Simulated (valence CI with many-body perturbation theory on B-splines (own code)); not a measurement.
# Level structure of Lv XXXVI

Calculated by valence CI with perturbative core correlation (CI+MBPT): three valence electrons over a frozen Dirac-Fock core [Xe] 4f14 5d10, a basis of 7 s, 7 p, 7 d, 7 f, 4 g, 2 h functions for each j, with the one-electron correlation potential Σ1, the two-electron term Σ2, the three-electron term Σ3, Breit, model QED; selected CI, second order for the rest, scaled by the run's own slope (own B-spline code, finite nucleus).

The last digits are not significant, and no measured levels were compared; by estimate large intervals hold to a few tenths of a per cent, small ones and those within an open d or f shell to about a per cent. Excitations out of the core, of the other parity, are not computed and may begin above about 176 eV (a cautious bound); beyond it only levels of the ground parity were kept, without lifetimes. The start configuration was taken from a lighter ion of the sequence.

Levels 91 to 135 of 148, with energies above the lowest level, (5f5/2^3) J=9/2. "Leading %" is the weight of the configuration and term that name the level; weights of strongly mixed levels are sums over their largest components and can fall short. In the jj column 3d3/2^4 stands for four electrons in 3d with j = 3/2. Lifetimes count E1, E2, E3, M1 and M2 decay at the calculated energies, and are blank where another channel may lead or the interval is too uncertain; long ones can be off by a factor of two.

| No. | Configuration | Term | J | E (cm⁻¹) | Leading % | Lifetime | Leading jj |
| --- | --- | --- | --- | --- | --- | --- | --- |
| 91 | 5f²6p | ²P° | 3/2 | 900490 | 30 | 45.0 ps | 5f7/2^2 6p1/2 (99 %) |
| 92 | 5f²6p | ²F° | 5/2 | 904300 | 39 | 45.3 ps | 5f7/2^2 6p1/2 (99 %) |
| 93 | 5f6s6p | ⁴F | 3/2 | 905110 | 48 | 93.9 ps | 5f5/2 6s 6p1/2 (100 %) |
| 94 | 5f6s6p | ²D | 5/2 | 905910 | 29 | 90.1 ps | 5f5/2 6s 6p1/2 (99 %) |
| 95 | 5f²6p | ²P° | 1/2 | 953340 | 76 | 46.8 ps | 5f7/2^2 6p1/2 (96 %) |
| 96 | 5f6s6p | ⁴D | 7/2 | 968510 | 38 | 1.41 ns | 5f7/2 6s 6p1/2 (100 %) |
| 97 | 5f6s6p | ²G | 9/2 | 997470 | 40 | 93.4 ps | 5f7/2 6s 6p1/2 (100 %) |
| 98 | 5f6s6p | ²D | 5/2 | 1002400 | 41 | 88.8 ps | 5f7/2 6s 6p1/2 (99 %) |
| 99 | 5f6s6p | ²G | 7/2 | 1002900 | 43 | 84.0 ps | 5f7/2 6s 6p1/2 (99 %) |
| 100 | 6s²6p | ²P° | 1/2 | 1132600 | 98 | 584 ps | 6s^2 6p1/2 (98 %) |
| 101 | 5f6p² | ²F° | 5/2 | 1380500 | 41 | 18.9 ps | 5f5/2 6p1/2^2 (99 %) |
| 102 | 5f6p² | ²F° | 7/2 | 1481900 | 37 |  | 5f7/2 6p1/2^2 (99 %) |
| 103 | 5f²6p | ⁴H° | 7/2 | 1616100 | 36 |  | 5f5/2^2 6p3/2 (99 %) |
| 104 | 5f²6p | ²H° | 9/2 | 1618600 | 33 |  | 5f5/2^2 6p3/2 (98 %) |
| 105 | 5f²6p | ²I° | 11/2 | 1631500 | 40 |  | 5f5/2^2 6p3/2 (98 %) |
| 106 | 5f²6p | ⁴G° | 5/2 | 1631900 | 72 |  | 5f5/2^2 6p3/2 (100 %) |
| 107 | 5f²6p | ⁴D° | 1/2 | 1635700 | 64 |  | 5f5/2^2 6p3/2 (99 %) |
| 108 | 5f²6p | ⁴F° | 3/2 | 1637100 | 29 |  | 5f5/2^2 6p3/2 (98 %) |
| 109 | 5f²6p | ²G° | 7/2 | 1648200 | 28 |  | 5f5/2^2 6p3/2 (98 %) |
| 110 | 5f²6p | ⁴F° | 5/2 | 1652400 | 31 |  | 5f5/2^2 6p3/2 (96 %) |
| 111 | 5f²6p | ²P° | 3/2 | 1696200 | 26 |  | 5f5/2^2 6p3/2 (92 %) |
| 112 | 5f²6p | ⁴G° | 9/2 | 1707600 | 43 |  | 5f5/2 5f7/2 6p3/2 (100 %) |
| 113 | 5f²6p | ⁴H° | 11/2 | 1708200 | 46 |  | 5f5/2 5f7/2 6p3/2 (99 %) |
| 114 | 5f²6p | ⁴I° | 13/2 | 1716200 | 69 |  | 5f5/2 5f7/2 6p3/2 (98 %) |
| 115 | 5f²6p | ⁴G° | 7/2 | 1720600 | 34 |  | 5f5/2 5f7/2 6p3/2 (100 %) |
| 116 | 5f²6p | ⁴D° | 3/2 | 1721900 | 45 |  | 5f5/2 5f7/2 6p3/2 (98 %) |
| 117 | 5f²6p | ²F° | 7/2 | 1722000 | 34 |  | 5f5/2 5f7/2 6p3/2 (99 %) |
| 118 | 5f²6p | ⁴G° | 11/2 | 1722800 | 38 |  | 5f5/2 5f7/2 6p3/2 (97 %) |
| 119 | 5f²6p | ²G° | 9/2 | 1724900 | 32 |  | 5f5/2 5f7/2 6p3/2 (99 %) |
| 120 | 5f²6p | ⁴D° | 5/2 | 1725000 | 39 |  | 5f5/2 5f7/2 6p3/2 (99 %) |
| 121 | 5f²6p | ²D° | 5/2 | 1728300 | 31 |  | 5f5/2 5f7/2 6p3/2 (98 %) |
| 122 | 5f²6p | ⁴G° | 9/2 | 1728400 | 49 |  | 5f5/2 5f7/2 6p3/2 (99 %) |
| 123 | 5f²6p | ²S° | 1/2 | 1737300 | 40 |  | 5f5/2 5f7/2 6p3/2 (99 %) |
| 124 | 5f²6p | ²G° | 7/2 | 1738600 | 30 |  | 5f5/2 5f7/2 6p3/2 (99 %) |
| 125 | 5f²6p | ²I° | 13/2 | 1740800 | 65 |  | 5f5/2 5f7/2 6p3/2 (98 %) |
| 126 | 5f²6p | ²H° | 11/2 | 1744400 | 42 |  | 5f5/2 5f7/2 6p3/2 (96 %) |
| 127 | 5f²6p | ²P° | 3/2 | 1747700 | 31 |  | 5f5/2 5f7/2 6p3/2 (94 %) |
| 128 | 5f²6p | ⁴D° | 7/2 | 1751900 | 46 |  | 5f5/2 5f7/2 6p3/2 (98 %) |
| 129 | 5f²6p | ²K° | 15/2 | 1754300 | 57 |  | 5f5/2 5f7/2 6p3/2 (89 %) |
| 130 | 5f²6p | ²D° | 5/2 | 1762000 | 40 |  | 5f5/2 5f7/2 6p3/2 (96 %) |
| 131 | 5f²6p | ⁴D° | 5/2 | 1766400 | 49 |  | 5f5/2 5f7/2 6p3/2 (99 %) |
| 132 | 5f²6p | ²H° | 9/2 | 1772000 | 63 |  | 5f5/2 5f7/2 6p3/2 (92 %) |
| 133 | 5f²6p | ²D° | 3/2 | 1772100 | 51 |  | 5f5/2 5f7/2 6p3/2 (96 %) |
| 134 | 5f²6p | ²P° | 1/2 | 1782900 | 62 |  | 5f5/2 5f7/2 6p3/2 (95 %) |
| 135 | 5f²6p | ⁴H° | 13/2 | 1809000 | 49 |  | 5f7/2^2 6p3/2 (97 %) |

Where two levels of one J and parity lie close, their mixing, g and order are uncertain.

Timing: the calculation behind this took 1.8 min on one thread of Intel Xeon at 2.3 GHz. The host was shared, so the time is rough.
